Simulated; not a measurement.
Reactions of `C[O][Mg][CH3]`.

Computed with an electronic-structure code on PBE0-D4/def2-TZVP structures; ΔE is electronic, products minus reactants. CBS: MP2 limit from def2 TZ/QZ plus the TZ coupled-cluster correction, frozen cores. DFT in def2-TZVPP. def2 core potentials past Kr. For Hf, Mg, Ta outer-core shells are correlated without core-valence functions, which leaves a few kJ/mol of doubt a bond. Each species was taken in one conformer, which may not be the lowest.

```csv
reaction,CCSD(T)/CBS(def2) (kcal/mol)
`C[O][Mg][CH3]` + `CC[O][Al]([Cl])[Cl]` → `C[CH2][Mg][O]C` + `C[O][Al]([Cl])[Cl]`,9.2
`C[O][Mg][CH3]` + `COC=C=N` → `C[O][Mg][O]C` + `CC=C=N`,-43.5
`C[O][Mg][CH3]` + `CPC` → `CP(C)C` + `[CH3][Mg][OH]`,-20.4
`C[O][Mg][CH3]` + `C[N](C)[Hf]([Cl])([N](C)C)[N](C)C` → `[CH3][Mg][N](C)C` + `C[O][Hf]([Cl])([N](C)C)[N](C)C`,?
`C[O][Mg][CH3]` + `[OH][Ta]([OH])([OH])([F])[F]` → `[CH3][Mg][OH]` + `C[O][Ta]([OH])([OH])([F])[F]`,-5.3
```

Problem. Fill in the missing values. (Estimate.)

Solution. Computed: `C[O][Mg][CH3]` + `C[N](C)[Hf]([Cl])([N](C)C)[N](C)C` → `[CH3][Mg][N](C)C` + `C[O][Hf]([Cl])([N](C)C)[N](C)C`: +3.1 kcal/mol.

Largest T1 diagnostic: 0.018, for `[OH][Ta]([OH])([OH])([F])[F]`.

Wall times of runs on species here: CCSD(T)/def2-TZVPP single point (15 runs), 7.5 s to 7.4 min each. They ran on 2 to 11 threads of various AMD EPYC, Arm Neoverse and Intel Xeon processors (where recorded), plus one NVIDIA H100 GPU for 4 of the runs. Some shared hosts and GPUs; development build.
